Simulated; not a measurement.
A nudged elastic band was laid between two geometries of CH₄BClS (8 atoms, charge 0, multiplicity 1).

All numbers below come from RKS r2SCAN-D4/6-31G*.

* movable images: 5
* climbing image: yes
* spring: 5.0 eV/Å²
* optimiser: quadratic models (default)
* start path: IDPP
* force threshold: 0.05 eV/Å
* iteration limit: 57
* end points: relaxed

Image 0:

```xyz
8
Properties=species:S:1:pos:R:3
S 0.159 1.285 -1.308
C -0.380 0.069 -0.050
B 0.848 -0.668 0.581
Cl 0.547 -1.903 1.798
H -1.069 1.733 -1.644
H -1.057 -0.678 -0.488
H -0.944 0.561 0.756
H 1.989 -0.456 0.299
```

Image 6:

```xyz
8
Properties=species:S:1:pos:R:3
S 0.111 1.220 -1.307
C -0.417 0.047 -0.011
B 0.729 -0.751 0.686
Cl 2.418 -0.558 0.273
H -1.127 1.659 -1.616
H -1.118 -0.699 -0.418
H -0.971 0.566 0.788
H 0.467 -1.539 1.548
```

Task: Which bonds break or form, and what moves?

Result: No bond is made or broken. The dihedral H6–C2–B3–Cl4 goes from -56 to 124°.

Task: What energy profile does the band end with?

Result: The run converged. The highest image is number 4 of 0 to 6, 0.061 eV above the first end and 0.080 eV above the last; the last end lies 0.019 eV below the first. A vibrational analysis at the climbing image gives one clearly imaginary mode, 153i cm⁻¹: a first-order saddle point.

```csv
image,path coordinate (Å),energy (eV),dihedral H6–C2–B3–Cl4 (°)
0,0.00,0.000,-56
1,0.76,0.008,-27
2,1.52,0.037,1
3,2.28,0.045,30
4,3.04,0.061,61
5,3.80,0.019,90
6,4.55,-0.019,124
```

Task: What is the geometry of the highest image?

Result: 
```xyz
8
Properties=species:S:1:pos:R:3
S -0.239 0.417 -1.665
C -0.429 0.162 0.156
B 0.878 -0.530 0.681
Cl 1.373 -2.087 0.037
H -1.188 1.370 -1.778
H -1.312 -0.465 0.347
H -0.571 1.132 0.643
H 1.579 -0.057 1.524
```

Task: What are the harmonic wavenumbers there?

Result: 153i, 104, 188, 361, 638, 697, 813, 895, 904, 998, 1090, 1188, 1251, 1475, 2682, 2684, 3047, 3127 cm⁻¹.

The band took 8 iterations and of the order of 3 core-minutes.

Time of the run: 3.3 min on 1 thread of Arm Neoverse V1 (shared host), peak memory 0.25 GiB.
